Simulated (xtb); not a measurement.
Br3Pb, charge +1, singlet, at a GFN2-xTB geometry of the parent state (such geometries of metal compounds can be far from the true shape) (a state made from the parent by changing its charge); xtb with GFN2-xTB.

The xtb input:
```
$ xtb mol.xyz --gfn 2 --chrg 1 --uhf 0 --json

# file mol.xyz
4

Pb     0.00381371    -0.00015158     0.64375725
Br     0.60057734    -2.35520043    -0.50687391
Br     1.73497476     1.70048433    -0.51263926
Br    -2.34448708     0.65507125    -0.48871810
```

Output, abridged:

```
   ID    Z sym.   atoms
    1   82 Pb     1
    2   35 Br     2-4

           -------------------------------------------------
          |                Calculation Setup                |
           -------------------------------------------------

           -------------------------------------------------
          |                 G F N 2 - x T B                 |
           -------------------------------------------------

          ...................................................
          :                      SETUP                      :
          :.................................................:
          :  # basis functions                  34          :
          :  # atomic orbitals                  31          :
          :  # shells                           11          :
          :  # electrons                        24          :
          :  max. iterations                   250          :
          :  Hamiltonian                  GFN2-xTB          :
          :  restarted?                      false          :
          :  GBSA solvation                  false          :
          :  PC potential                    false          :
          :  electronic temp.          300.0000000     K    :
          :  accuracy                    1.0000000          :
          :  -> integral cutoff          0.2500000E+02      :
          :  -> integral neglect         0.1000000E-07      :
          :  -> SCF convergence          0.1000000E-05 Eh   :
          :  -> wf. convergence          0.1000000E-03 e    :
          :  Broyden damping             0.4000000          :
          :  net charge                          1          :
          :  unpaired electrons                  0          :
          ...................................................

 iter      E             dE          RMSdq      gap      omega  full diag
   1    -14.1196492 -0.141196E+02  0.119E+01    0.27       0.0  T
   2    -14.1533612 -0.337120E-01  0.476E+00    0.00       1.0  T
   3    -14.1540310 -0.669743E-03  0.362E+00    0.06       1.0  T
   4    -14.1549529 -0.921922E-03  0.121E+00    0.04       1.0  T
   5    -14.1550119 -0.590090E-04  0.105E+00    0.03       1.0  T
   6    -14.1548170  0.194872E-03  0.472E-01    0.03       1.0  T
   7    -14.1331596  0.216574E-01  0.289E+00    0.02       1.0  T
   8    -14.1202211  0.129384E-01  0.363E+00    0.03       1.0  T
   9    -14.1547776 -0.345564E-01  0.615E-01    0.04       1.0  T
  10    -14.1546824  0.951586E-04  0.508E-01    0.04       1.0  T
  11    -14.1551164 -0.434051E-03  0.928E-02    0.03       1.0  T
  12    -14.1551213 -0.487253E-05  0.706E-02    0.03       1.0  T
  13    -14.1551249 -0.356973E-05  0.489E-02    0.03       1.0  T
  14    -14.1551301 -0.526269E-05  0.194E-02    0.03       2.6  T
  15    -14.1551307 -0.550604E-06  0.113E-02    0.03       4.4  T
  16    -14.1551307  0.222932E-07  0.109E-02    0.03       4.6  T
  17    -14.1551309 -0.209958E-06  0.492E-03    0.03      10.2  T
  18    -14.1551309 -0.685285E-08  0.397E-03    0.03      12.6  T
  19    -14.1551309 -0.352607E-07  0.143E-03    0.03      35.0  T
  20    -14.1551309  0.450623E-09  0.111E-03    0.03      45.1  T
  21    -14.1551309 -0.145732E-08  0.708E-04    0.03      70.6  T
  22    -14.1551309 -0.525613E-09  0.475E-04    0.03     105.3  T

   *** convergence criteria satisfied after 22 iterations ***

         :::::::::::::::::::::::::::::::::::::::::::::::::::::
         ::                     SUMMARY                     ::
         :::::::::::::::::::::::::::::::::::::::::::::::::::::
         :: total energy             -14.153720480555 Eh    ::
         :: gradient norm              0.017815699263 Eh/a0 ::
         :: HOMO-LUMO gap              0.034438662707 eV    ::
         ::.................................................::
         :: SCC energy               -14.155128308518 Eh    ::
         :: -> isotropic ES            0.134594679707 Eh    ::
[...]

         #    Occupation            Energy/Eh            Energy/eV
      -------------------------------------------------------------
         1        2.0000           -1.0777410             -29.3268
         2        2.0000           -1.0363661             -28.2010
         3        2.0000           -1.0363660             -28.2010
         4        2.0000           -1.0251425             -27.8955
         5        2.0000           -0.6767633             -18.4157
         6        2.0000           -0.6767632             -18.4157
         7        2.0000           -0.6591637             -17.9368
         8        1.9652           -0.6410664             -17.4443
         9        1.9652           -0.6410664             -17.4443
        10        1.7462           -0.6390672             -17.3899
        11        1.7462           -0.6390672             -17.3899
        12        1.5803           -0.6384943             -17.3743 (HOMO)
        13        0.9968           -0.6372287             -17.3399 (LUMO)
        14                         -0.4249915             -11.5646
        15                         -0.3341792              -9.0935
        16                         -0.3341792              -9.0935
        17                         -0.1886695              -5.1340
        18                         -0.1886695              -5.1340
        19                         -0.1859633              -5.0603
        20                         -0.1859633              -5.0603
        21                         -0.1854276              -5.0457
        22                         -0.1778836              -4.8405
        23                         -0.1766567              -4.8071
       ...                                ...                  ...
        31                          0.0333759               0.9082
      -------------------------------------------------------------
                  HL-Gap            0.0012656 Eh            0.0344 eV
             Fermi-level           -0.6372347 Eh          -17.3400 eV

     #   Z          covCN         q      C6AA      α(0)
     1  82 Pb       2.586     0.858   453.324    42.147
     2  35 Br       0.862     0.047   183.524    21.842
     3  35 Br       0.862     0.047   183.524    21.842
     4  35 Br       0.862     0.047   183.524    21.842

 Mol. C6AA /au·bohr⁶  :       3811.642129
 Mol. C8AA /au·bohr⁸  :     346952.022121
 Mol. α(0) /au        :        107.673717

Wiberg/Mayer (AO) data.
largest (>0.10) Wiberg bond orders for each atom

 ---------------------------------------------------------------------------
     #   Z sym  total        # sym  WBO       # sym  WBO       # sym  WBO
 ---------------------------------------------------------------------------
     1  82 Pb   1.883 --     2 Br   0.628     4 Br   0.628     3 Br   0.628
     2  35 Br   0.796 --     1 Pb   0.628
     3  35 Br   0.796 --     1 Pb   0.628
     4  35 Br   0.796 --     1 Pb   0.628
 ---------------------------------------------------------------------------

Topologies differ in total number of bonds
Writing topology from bond orders to xtbtopo.mol

molecular dipole:
                 x           y           z       tot (Debye)
 q only:        0.005      -0.000       0.909
   full:        0.009      -0.000       1.444       3.670
molecular quadrupole (traceless):
                xx          xy          yy          xz          yz          zz
 q only:        0.051       0.000       0.051      -0.001       0.000      -0.102
  q+dip:       -1.320      -0.000      -1.320       0.023      -0.001       2.641
   full:       -1.510      -0.000      -1.510       0.027      -0.001       3.021

           -------------------------------------------------
          | TOTAL ENERGY              -14.153720480555 Eh   |
          | GRADIENT NORM               0.017815699263 Eh/α |
          | HOMO-LUMO GAP               0.034438662707 eV   |
           -------------------------------------------------

normal termination of xtb
```
